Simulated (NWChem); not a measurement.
System: InH4SO2F; SMILES of its parts S.[OH][In]([OH])[F]

The following NWChem deck was run.

```
start job
memory heap 200 mb stack 900 mb global 1100 mb
geometry units angstroms noautoz
  In     0.167648     0.530040     0.000000
  F     -1.355436     1.775111     0.000000
  O      1.093246     0.137349     1.732252
  H      0.851351     0.761378     2.426019
  O      1.093246     0.137349    -1.732252
  H      0.851351     0.761378    -2.426019
  S     -0.630614    -2.121365     0.000000
  H      0.291859    -2.200422     0.990548
  H      0.291859    -2.200422    -0.990548
end
basis spherical
  In library def2-svp
  F library def2-svp
  O library def2-svp
  H library def2-svp
  S library def2-svp
end
ecp
  In library def2-ecp
end
dft
  xc slater vwn_5
  iterations 150
  mulliken
end
task dft energy
```

Excerpt of the output:

```
             Northwest Computational Chemistry Package (NWChem) 7.3.0
             --------------------------------------------------------

 CS  symmetry detected

                             Geometry "geometry" -> ""
                             -------------------------

 Output coordinates in angstroms (scale by  1.889725989 to convert to a.u.)

  No.       Tag          Charge          X              Y              Z
 ---- ---------------- ---------- -------------- -------------- --------------
    1 In                  49.0000     0.07570943    -0.45837846     0.00000000
    2 F                    9.0000    -1.52916693    -1.59607725     0.00000000
    3 O                    8.0000     1.02605646    -0.13008225     1.73225200
    4 H                    1.0000     0.74193969    -0.73605506     2.42601900
    5 O                    8.0000     1.02605646    -0.13008225    -1.73225200
    6 H                    1.0000     0.74193969    -0.73605506    -2.42601900
    7 S                   16.0000    -0.53886043     2.24152424     0.00000000
    8 H                    1.0000     0.38686232     2.25713898     0.99054800
    9 H                    1.0000     0.38686232     2.25713898    -0.99054800

 Effective nuclear repulsion energy (a.u.)     644.8360393467

      Symmetry information
      --------------------

 Group name             Cs
 Group number              2
 Group order               2
 No. of unique centers     6

                                 NWChem DFT Module
                                 -----------------

 Summary of "ao basis" -> "ao basis" (spherical)
 ------------------------------------------------------------------------------
       Tag                 Description            Shells   Functions and Types
 ---------------- ------------------------------  ------  ---------------------
 In                         def2-svp                10       26   4s4p2d
 F                          def2-svp                 6       14   3s2p1d
 O                          def2-svp                 6       14   3s2p1d
 H                          def2-svp                 3        5   2s1p
 S                          def2-svp                 8       18   4s3p1d

      Symmetry analysis of basis
      --------------------------

        a'         65
        a"         41

            General Information
            -------------------
          SCF calculation type: DFT
          Wavefunction type:  closed shell.
          No. of atoms     :     9
          No. of electrons :    66
           Alpha electrons :    33
            Beta electrons :    33
          Charge           :     0
          Spin multiplicity:     1
          Use of symmetry is: on ; symmetry adaption is: on
          Maximum number of iterations: 150
          AO basis - number of functions:   106
                     number of shells:    48
          Convergence on energy requested:  1.00D-06
          Convergence on density requested:  1.00D-05
          Convergence on gradient requested:  5.00D-04

              XC Information
              --------------
                        Slater Exchange Functional  1.000 local
                      VWN V Correlation Functional  1.000 local

             Grid Information
             ----------------
          Grid used for XC integration:  medium
          Radial quadrature: Mura-Knowles
          Angular quadrature: Lebedev.
          Tag              B.-S. Rad. Rad. Pts. Rad. Cut. Ang. Pts.
          ---              ---------- --------- --------- ---------
          In                  1.55      123          10.0       590
          F                   0.50       49          11.0       434
          O                   0.60       49          11.0       434
          H                   0.35       45          12.0       434
          S                   1.00       88          11.0       590
          Grid pruning is: on
          Number of quadrature shells:   399
          Spatial weights used:  Erf1

      Superposition of Atomic Density Guess
      -------------------------------------

 Sum of atomic energies:        -866.06955548

      Non-variational initial energy
      ------------------------------

 Total energy =    -837.686014
 1-e energy   =   -1931.504789
 2-e energy   =     742.651839
 HOMO         =      -0.355437
 LUMO         =      -0.095705

      Symmetry analysis of molecular orbitals - initial
      -------------------------------------------------

  Numbering of irreducible representations:

     1 a'          2 a"

  Orbital symmetries:

     1 a'          2 a'          3 a'          4 a"          5 a'
     6 a"          7 a'          8 a'          9 a'         10 a"
    11 a'         12 a'         13 a'         14 a'         15 a"
    16 a'         17 a"         18 a'         19 a'         20 a"
    21 a'         22 a'         23 a'         24 a"         25 a'
    26 a"         27 a"         28 a'         29 a"         30 a'
    31 a"         32 a'         33 a'         34 a'         35 a"
    36 a'         37 a'         38 a"         39 a'         40 a'
    41 a"         42 a'         43 a'

     ---------------------------------------------
      Total Density - Mulliken Population Analysis
     ---------------------------------------------

    Atom       Charge   Shell Charges
 -----------   ------   -------------------------------------------------------
    1 In  21    19.34   2.59 -0.60  0.51  0.18  3.24  2.76  0.41  0.13  9.73  0.39
    2 F    9     9.76   1.99  1.16  0.81  3.57  2.23  0.00
    3 O    8     8.96   1.99  1.11  0.69  3.10  2.06  0.00
    4 H    1     0.66   0.54  0.07  0.06
    5 O    8     8.96   1.99  1.11  0.69  3.10  2.06  0.00
    6 H    1     0.66   0.54  0.07  0.06
    7 S   16    16.07   2.00  1.99  1.18  0.63  5.94  1.69  2.61  0.03
    8 H    1     0.79   0.57  0.19  0.03
    9 H    1     0.79   0.57  0.19  0.03

   convergence    iter        energy       DeltaE   RMS-Dens  Diis-err
 ---------------- ----- ----------------- --------- --------- ---------
 d= 0,ls=0.0,diis     1   -837.0934073826 -1.19D+03  3.59D-02  2.29D+00
 d= 0,ls=0.0,diis     2   -835.7429746435  1.35D+00  2.64D-02  1.49D+01
 d= 0,ls=0.0,diis     3   -837.3364602750 -1.59D+00  2.80D-03  7.33D-02
 d= 0,ls=0.0,diis     4   -837.3414589877 -5.00D-03  1.76D-03  2.47D-02
 d= 0,ls=0.0,diis     5   -837.3425186664 -1.06D-03  8.16D-04  2.06D-02
  Resetting Diis
 d= 0,ls=0.0,diis     6   -837.3445080147 -1.99D-03  1.63D-04  3.19D-04
 d= 0,ls=0.0,diis     7   -837.3445496156 -4.16D-05  8.89D-05  1.72D-05
 d= 0,ls=0.0,diis     8   -837.3445457613  3.85D-06  5.60D-05  4.80D-05
 d= 0,ls=0.0,diis     9   -837.3445517113 -5.95D-06  1.01D-05  2.52D-06
 d= 0,ls=0.0,diis    10   -837.3445519405 -2.29D-07  2.39D-06  7.13D-08

         Total DFT energy =     -837.344551940459
      One electron energy =    -1935.039107192473
           Coulomb energy =      814.611098373834
    Exchange-Corr. energy =      -68.083479609827
 Nuclear repulsion energy =      351.166936488006

 Numeric. integr. density =       65.999988561176

                  Occupations of the irreducible representations
                  ----------------------------------------------

                     irrep           alpha         beta
                     --------     --------     --------
                     a'               22.0         22.0
                     a"               11.0         11.0

                       DFT Final Molecular Orbital Analysis
                       ------------------------------------

 Vector   31  Occ=2.000000D+00  E=-2.659925D-01  Symmetry=a"
              MO Center=  6.1D-02, -6.7D-01, -5.4D-13, r^2= 4.5D+00
   Bfn.  Coefficient  Atom+Function         Bfn.  Coefficient  Atom+Function
  ----- ------------  ---------------      ----- ------------  ---------------
    32      0.413826  2 F  pz                35     -0.297985  2 F  pz
    44     -0.244347  3 O  px                63      0.244347  5 O  px
    47     -0.182645  3 O  px                66      0.182645  5 O  px
    46     -0.171558  3 O  pz                65     -0.171558  5 O  pz
    13      0.167995  1 In pz                45     -0.162170  3 O  py

 Vector   32  Occ=2.000000D+00  E=-2.412988D-01  Symmetry=a'
              MO Center=  7.8D-01,  1.2D-01,  5.0D-11, r^2= 4.4D+00
   Bfn.  Coefficient  Atom+Function         Bfn.  Coefficient  Atom+Function
  ----- ------------  ---------------      ----- ------------  ---------------
    44      0.360510  3 O  px                63      0.360510  5 O  px
    47      0.260324  3 O  px                66      0.260324  5 O  px
    90     -0.255245  7 S  py                45     -0.186898  3 O  py
    64     -0.186898  5 O  py                87     -0.180015  7 S  py
    48     -0.146678  3 O  py                67     -0.146678  5 O  py

 Vector   33  Occ=2.000000D+00  E=-2.387426D-01  Symmetry=a"
              MO Center=  9.8D-01, -1.3D-01, -4.8D-11, r^2= 3.7D+00
   Bfn.  Coefficient  Atom+Function         Bfn.  Coefficient  Atom+Function
  ----- ------------  ---------------      ----- ------------  ---------------
    45     -0.298423  3 O  py                64      0.298423  5 O  py
    44      0.291155  3 O  px                63     -0.291155  5 O  px
    47      0.228936  3 O  px                66     -0.228936  5 O  px
    48     -0.223302  3 O  py                67      0.223302  5 O  py
    46     -0.151738  3 O  pz                65     -0.151738  5 O  pz

[...]
```

Level: LDA (Slater exchange, VWN5)/def2-SVP with def2 effective core potentials on In. Geometry: optimised at PBE0/def2-SVP. No frequency run checked for a minimum. def2 effective core potentials on In; no spin-orbit coupling.
